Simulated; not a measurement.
CH8BNSi can be A, `C[SiH2]BN`, or B, `BN[SiH2]C`.

Calculated with an electronic-structure code (gas phase, PBE0-D4/def2-TZVP geometries, no zero-point term in ΔE). CBS: MP2 limit from def2 TZ/QZ plus the TZ coupled-cluster correction, frozen cores. This one scheme is used for every species. DFT in def2-TZVPP. One conformer a species, not always the lowest.

Question: Which is lower in electronic energy at CCSD(T)/CBS, and by how much? (An estimate is asked.)

Answer: Computed: B, by 65.2 kJ/mol.

Question: Give E(B) − E(A) in kJ/mol with r2SCAN-D4, LDA (SPW92), PBE-D4, HF/def2-TZVPP, CCSD(T)/def2-SVP, PBE0-D4, BLYP-D4. (Estimate.)

Answer: the program gave: r2SCAN-D4 -58.9, LDA (SPW92) -47.3, PBE-D4 -46.4, HF/def2-TZVPP -79.8, CCSD(T)/def2-SVP -55.3, PBE0-D4 -52.7, BLYP-D4 -59.3. None reverses the order clearly.

Question: Does the order hold for the free energy at 298.15 K (harmonic terms from PBE0-D4)? (Estimate.)

Answer: Computed: Yes: G(B) − G(A) = -69.4 kJ/mol, for one conformer each. Modes under 60 cm⁻¹, often nearly free rotors, make the harmonic entropy too high.

Largest T1 diagnostic: 0.012.

From BLYP to BHLYP (50 % exact exchange), in def2-TZVPP and without D4, E(B) − E(A) moves by −13.2 kJ/mol. Leaving LDA and LC-ωPBE aside and taking each functional with its dispersion term where it has one, the values, not all of them listed here, spread over 24.4 kJ/mol, from BHLYP-D4 to PBE-D4.

Wall-clock times of runs on species here (12 atoms): BLYP-D4/def2-TZVPP single point (2 runs), 3.3 to 3.6 s each on 2 threads; CCSD(T)/def2-TZVPP single point (2 runs), 3.9 s to 10 min each on 2 threads, plus one NVIDIA H100 GPU for one of the runs. The processor was Arm Neoverse V2 (where recorded). Some hosts and some GPUs were shared with other jobs. The program was a development build.
